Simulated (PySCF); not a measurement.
Ions at one geometry of LrOF

PySCF 2.14.0, RKS PBE0, Lr Stuttgart RSC 1997 with ECP60, O def2-SVP, F def2-SVP; non-relativistic Hamiltonian with scalar-relativistic core potentials where named; density fitting; no spin-orbit coupling; singlets restricted, open shells unrestricted. The geometry is relaxed for charge 0, singlet, vacuum:

```xyz
3

Lr   -0.0021    0.0000   -0.3368
O     1.4645    0.0000    0.7789
F    -1.6139    0.0000    0.8495
```

Energies count from the relaxed state; an electron taken off or put on is at rest in vacuum. Charges and spins are Mulliken's.

| state | energy (eV) | spin squared | charge on Lr1 (e) | spin on Lr1 (e) | dipole about the centre of mass (D) |
| --- | --- | --- | --- | --- | --- |
| charge 0, singlet, vacuum | 0.00 | 0.00 | 0.86 | 0.00 | 7.62 |
| charge -1, doublet, vacuum | -1.52 | 0.75 | -0.05 | 0.98 | 4.49 |

What does the state charge +1, doublet, vacuum give?

energy (eV) 8.93, spin squared 0.75, charge on Lr1 (e) 1.49, spin on Lr1 (e) 0.01, dipole about the centre of mass (D) 5.44.

With an electron taken off (doublet) the charges change, summed by element, by Lr +0.63 e, O +0.29 e, F +0.08 e. The vertical ionisation energy is 8.93 eV, against −ε(HOMO) = 6.86 eV of the relaxed state. The level lies 2.1 eV too high, as is usual for semilocal functionals and global hybrids, which keep a self-interaction error.

With an electron put on (doublet) the charges change, summed by element, by Lr -0.91 e, O -0.06 e, F -0.03 e. The vertical electron affinity is 1.52 eV, against −ε(LUMO) = 3.10 eV of the relaxed state. The basis has no diffuse functions, which an added electron needs. The added electron's level lies above zero.

Open shells may have lower solutions than those found.

No other spin state of this charge was computed.

Timing: 4 timed runs behind this (inputs of 3 atoms) took 4 to 37 s of wall time each, on 2 threads of Arm Neoverse V1. The hosts were shared, so the times are rough.
